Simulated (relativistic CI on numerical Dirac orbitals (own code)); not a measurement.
# Line list: Electric-dipole lines, O³⁺

The calculated numbers come from this model: Dirac-Coulomb-Breit CI, separate exchange-only KLI orbitals for each configuration, model QED (radiative potential, 1s self-energy scaled to tabulated hydrogen-like ionisation energies), valence Slater integrals scaled by 0.85, configuration energies shifted to the measured levels that pair with them (semi-empirical) (own radial code, finite nucleus).

CI space (outside the closed core 1s2): 2s2 2p, 2s 2p2, 2p3, 2s2 3s, 2s2 3d, 2s 2p 3s, 2s 2p 3p, 2s2 4s, 2s 2p 3d, 2s2 4p, 2s2 4d, 2s2 5s, 2s2 5p, 2s2 5d, 2s 2p 4s, 2s2 3p, 2p2 3s, 2p2 3p, 2p2 3d, 2s2 4f, 2s 3s2, 2s 2p 4p, 2s 2p 4d, 2s 2p 4f, 2s 3s 3p, 2s 3s 3d, 2s 3p2, 2s 3p 3d, 2s 3d2, 2p 3s2. Levels of other configurations are missing.

| λ computed (Å) | λ measured (Å) | Miss (%) | Lower | Upper | A (s⁻¹) | E lower (cm⁻¹) | E upper (cm⁻¹) |
| --- | --- | --- | --- | --- | --- | --- | --- |
| 195.86 | 195.86 | 0.0 | 2s2 2p 2P°_1/2 [1] | 2s2 4d 2D_3/2 [55] | 1.17e+10 | 0 | 510569 |
| 196.00 | 196.01 | 0.0 | 2s2 2p 2P°_3/2 [2] | 2s2 4d 2D_5/2 [56] | 1.40e+10 | 379 | 510574 |
| 207.68 |  |  | 2s2 2p 2P°_1/2 [1] | 2s 2p 3p 2D_3/2 [36] | 1.18e+10 | 0 | 481507 |
| 207.74 |  |  | 2s2 2p 2P°_3/2 [2] | 2s 2p 3p 2D_5/2 [37] | 1.43e+10 | 379 | 481756 |
| 213.78 | 214.15 | +0.2 | 2s2 2p 2P°_3/2 [2] | 2s 2p 3p 2P_3/2 [27] | 1.09e+10 | 379 | 468146 |
| 223.16 |  |  | 2s 2p2 2D_5/2 [6] | 2s 2p 3d 2F°_7/2 [93] | 1.36e+10 | 126935 | 575043 |
| 223.17 |  |  | 2s 2p2 2D_3/2 [7] | 2s 2p 3d 2F°_5/2 [92] | 1.28e+10 | 126951 | 575031 |
| 223.36 |  |  | 2s 2p2 2D_5/2 [6] | 2s 2p 3d 2D°_5/2 [91] | 8.91e+09 | 126935 | 574648 |
| 231.53 | 231.07 | -0.2 | 2s 2p2 4P_1/2 [3] | 2s 2p 3d 4P°_3/2 [53] | 1.07e+10 | 72286 | 504205 |
| 231.56 | 231.10 | -0.2 | 2s 2p2 4P_3/2 [4] | 2s 2p 3d 4P°_1/2 [54] | 2.49e+10 | 72414 | 504275 |
| 231.69 | 231.24 | -0.2 | 2s 2p2 4P_5/2 [5] | 2s 2p 3d 4P°_3/2 [53] | 1.35e+10 | 72590 | 504205 |
| 231.74 |  |  | 2s 2p2 4P_5/2 [5] | 2s 2p 3d 4P°_5/2 [52] | 2.08e+10 | 72590 | 504109 |
| 233.23 |  |  | 2s 2p2 4P_1/2 [3] | 2s 2p 3d 4D°_3/2 [47] | 2.35e+10 | 72286 | 501055 |
| 233.24 |  |  | 2s 2p2 4P_1/2 [3] | 2s 2p 3d 4D°_1/2 [46] | 4.50e+10 | 72286 | 501029 |
| 233.27 |  |  | 2s 2p2 4P_3/2 [4] | 2s 2p 3d 4D°_5/2 [48] | 3.89e+10 | 72414 | 501100 |
| 233.30 |  |  | 2s 2p2 4P_3/2 [4] | 2s 2p 3d 4D°_3/2 [47] | 2.75e+10 | 72414 | 501055 |
| 233.33 |  |  | 2s 2p2 4P_5/2 [5] | 2s 2p 3d 4D°_7/2 [49] | 5.32e+10 | 72590 | 501164 |
| 233.37 |  |  | 2s 2p2 4P_5/2 [5] | 2s 2p 3d 4D°_5/2 [48] | 1.42e+10 | 72590 | 501100 |
| 238.36 | 238.36 | 0.0 | 2s2 2p 2P°_1/2 [1] | 2s2 3d 2D_3/2 [19] | 2.96e+10 | 0 | 419538 |
| 238.56 | 238.57 | 0.0 | 2s2 2p 2P°_3/2 [2] | 2s2 3d 2D_5/2 [20] | 3.55e+10 | 379 | 419552 |
| 246.29 |  |  | 2s 2p2 2P_3/2 [10] | 2s 2p 3d 2P°_3/2 [107] | 1.70e+10 | 176984 | 583004 |
| 251.34 |  |  | 2s 2p2 2P_1/2 [9] | 2s 2p 3d 2D°_3/2 [90] | 1.89e+10 | 176747 | 574612 |
| 251.47 |  |  | 2s 2p2 2P_3/2 [10] | 2s 2p 3d 2D°_5/2 [91] | 2.28e+10 | 176984 | 574648 |
| 259.21 |  |  | 2s 2p2 2D_5/2 [6] | 2s 2p 3d 2F°_7/2 [58] | 3.46e+10 | 126935 | 512725 |
| 259.38 |  |  | 2s 2p2 2D_3/2 [7] | 2s 2p 3d 2F°_5/2 [57] | 3.20e+10 | 126951 | 512488 |
| 265.42 |  |  | 2s 2p2 2D_5/2 [6] | 2s 2p 3d 2D°_5/2 [51] | 1.35e+10 | 126935 | 503697 |
| 265.46 |  |  | 2s 2p2 2D_3/2 [7] | 2s 2p 3d 2D°_3/2 [50] | 1.39e+10 | 126951 | 503660 |
| 271.93 | 272.13 | +0.1 | 2s 2p2 4P_5/2 [5] | 2s 2p 3s 4P°_5/2 [23] | 7.41e+09 | 72590 | 440337 |
| 281.38 | 285.71 | +1.5 | 2s 2p2 2S_1/2 [8] | 2s 2p 3d 2P°_1/2 [60] | 2.07e+10 | 158927 | 514324 |
| 281.48 | 285.83 | +1.5 | 2s 2p2 2S_1/2 [8] | 2s 2p 3d 2P°_3/2 [59] | 2.12e+10 | 158927 | 514194 |
| 565.78 | 554.08 | -2.1 | 2s2 2p 2P°_1/2 [1] | 2s 2p2 2P_1/2 [9] | 4.74e+09 | 0 | 176747 |
| 566.23 | 554.51 | -2.1 | 2s2 2p 2P°_3/2 [2] | 2s 2p2 2P_3/2 [10] | 6.00e+09 | 379 | 176984 |
| 628.44 | 625.13 | -0.5 | 2s 2p2 4P_3/2 [4] | 2p3 4S°_3/2 [11] | 2.25e+09 | 72414 | 231537 |
| 629.14 | 625.85 | -0.5 | 2s 2p2 4P_5/2 [5] | 2p3 4S°_3/2 [11] | 3.36e+09 | 72590 | 231537 |
| 643.11 |  |  | 2s2 3d 2D_3/2 [19] | 2s 2p 3d 2F°_5/2 [92] | 3.64e+09 | 419538 | 575031 |
| 643.12 |  |  | 2s2 3d 2D_5/2 [20] | 2s 2p 3d 2F°_7/2 [93] | 3.98e+09 | 419552 | 575043 |
| 760.60 | 779.82 | +2.5 | 2s 2p2 2D_3/2 [7] | 2p3 2D°_3/2 [13] | 1.55e+09 | 126951 | 258426 |
| 760.69 | 779.91 | +2.5 | 2s 2p2 2D_5/2 [6] | 2p3 2D°_5/2 [12] | 1.62e+09 | 126935 | 258394 |
| 787.70 | 787.71 | 0.0 | 2s2 2p 2P°_1/2 [1] | 2s 2p2 2D_3/2 [7] | 6.77e+08 | 0 | 126951 |
| 790.16 | 790.20 | 0.0 | 2s2 2p 2P°_3/2 [2] | 2s 2p2 2D_5/2 [6] | 8.00e+08 | 379 | 126935 |
| 895.17 | 923.37 | +3.1 | 2s 2p2 2P_3/2 [10] | 2p3 2P°_3/2 [15] | 1.36e+09 | 176984 | 288694 |
| 1228.4 | 1343.5 | +9.4 | 2s 2p2 2P_3/2 [10] | 2p3 2D°_5/2 [12] | 3.85e+08 | 176984 | 258394 |
| 3518.2 | 3386.5 | -3.7 | 2s 2p 3s 4P°_5/2 [23] | 2s 2p 3p 4D_7/2 [31] | 9.45e+07 | 440337 | 468760 |
| 9502.0 | 9491.0 | -0.1 | 2s2 4p 2P°_3/2 [45] | 2s2 4d 2D_5/2 [56] | 2.17e+07 | 500050 | 510574 |
| 19186.5 | 19180.6 | 0.0 | 2s2 5p 2P°_3/2 [71] | 2s2 5d 2D_5/2 [73] | 7.72e+06 | 546820 | 552032 |

Wavelengths are those in vacuum, and terms are leading LS components. Brackets give the number of a level in order of energy, since labels repeat. Lines are ranked by strength, with weight on those to low levels. Left out are lines of configurations that were not tied to measured data; lines across small gaps between configurations; lines whose two gauges differ by over a factor of 2; and lines with a level that could not be paired with a measured one, unless their gap is large beside the errors found. The table gives the 45 that rank highest among the others. Strong lines can therefore be missing, and weak ones appear. Only the lowest 155 of 274 levels were kept, so lines to higher ones, which can be the strongest, are missing. Levels whose partners in the same complex of configurations lie outside the list can be far off, and so can their lines. Rates are taken at the computed energies, electric ones in the length gauge.

Some lines that rank lower, and whose computed interval differs from the measured one by 3.5 % or more:

| λ computed (Å) | λ measured (Å) | Miss (%) | Lower | Upper | A (s⁻¹) |
| --- | --- | --- | --- | --- | --- |
| 3237.0 | 3363.5 | +3.9 | 2s 2p 3p 4S_3/2 [32] | 2s 2p 3d 4P°_3/2 [53] | 8.20e+07 |
| 3479.1 | 3727.0 | +7.1 | 2s 2p 3p 4D_3/2 [29] | 2s 2p 3d 4F°_5/2 [41] | 7.10e+07 |
| 3479.7 | 3726.9 | +7.1 | 2s 2p 3p 4D_1/2 [28] | 2s 2p 3d 4F°_3/2 [40] | 6.43e+07 |
| 3513.9 | 3382.2 | -3.7 | 2s 2p 3s 4P°_3/2 [22] | 2s 2p 3p 4D_5/2 [30] | 6.73e+07 |
| 3711.8 | 3490.9 | -6.0 | 2s 2p 3s 2P°_3/2 [61] | 2s 2p 3p 2D_5/2 [67] | 5.18e+07 |

The measured wavelength is the one that follows from the two measured levels. The miss is the computed interval less the measured one, in per cent of the measured one, so a positive miss means too short a wavelength. Of the 50 lines shown, 29 have both levels paired with measured ones; the size of their miss is 0.5 % in the median and 9.4 % at most. The shifts of the configurations were fitted to measured levels, so small misses prove little. Even a pair in which no doubt was found can be wrongly paired or wrongly tabulated, most likely where its miss stands apart from the others of its configuration. The computed wavelengths are no substitute for measured ones, and since a rate goes as the third or a higher power of the interval, an error in the interval enters the rate several times over. A blank means that a level of the line was not paired with a measured one, not that no measurement exists; such lines were not tested and can miss by more.

Configurations with paired levels, all but the ground configuration, were shifted by the median error of the pairs that the fit used. It passed over far pairs, so a shift can rest on a single level. Where that level is wrongly paired or wrongly tabulated, the shifted configuration takes over the error and still seems to agree. The other configurations borrow a shift and can be off by several thousand cm⁻¹ or more. Rates follow the energies as ν³ (E1, M1) or ν⁵ (E2). Over the whole run, shown here or not, 55 excited levels up to 569036 cm⁻¹ could be paired with measured ones. Computed and measured energies differ by 863 cm⁻¹ on average and 5440 at most. The shifts were fitted to measured levels, so these figures are no test of a prediction. Levels without a partner can miss by more.

Measured levels: Moore, Selected Tables of Atomic Spectra, NSRDS-NBS 3, section 10. The table was read from a scan.

The calculation behind this took 0.96 s (wall time) on one thread of Intel Xeon 6975P-C (Granite Rapids). The host was shared, so the time is rough.
